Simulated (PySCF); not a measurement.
Intended: CH5NSn (SMILES [CH3][Sn][NH2]), singlet, at a GFN2-xTB geometry (such geometries of metal compounds can be far from the true shape) (core potentials on Sn), WB97X/def2-SVP (PySCF).

The PySCF input:
```python
from pyscf import gto, scf, dft

mol = gto.M(
    atom='''
Sn   -0.13743795   -0.03008657    0.38988405
C     0.73312958    1.59937618   -0.91756721
H     0.71194459    2.58319704   -0.44850715
H     0.18938940    1.67495171   -1.85872967
H     1.77264621    1.38144831   -1.16323753
N    -0.02950565   -1.43352212   -1.07372980
H     0.31642037   -1.29748847   -2.01223802
H    -0.31074070   -2.39938257   -0.98997816
''',
    basis='def2-svp',
    ecp={'Sn': 'def2-svp'},
    verbose=3,
)

mf = dft.RKS(mol)
mf.xc = 'wb97x'
mf.omega = 0
mf.kernel()
```

It wrote (shortened):

```
converged SCF energy = -331.146426634658
```

### Question
Diagnose this run.

### Answer
mf.omega = 0 was set on a range-separated functional. The run ends without an error, but with the wrong result: -331.14643 Eh against -310.10376 Eh for the correct input (-21.04 Eh). Mend: drop the line.
```diff
 mf.xc = 'wb97x'
-mf.omega = 0
 mf.kernel()
```
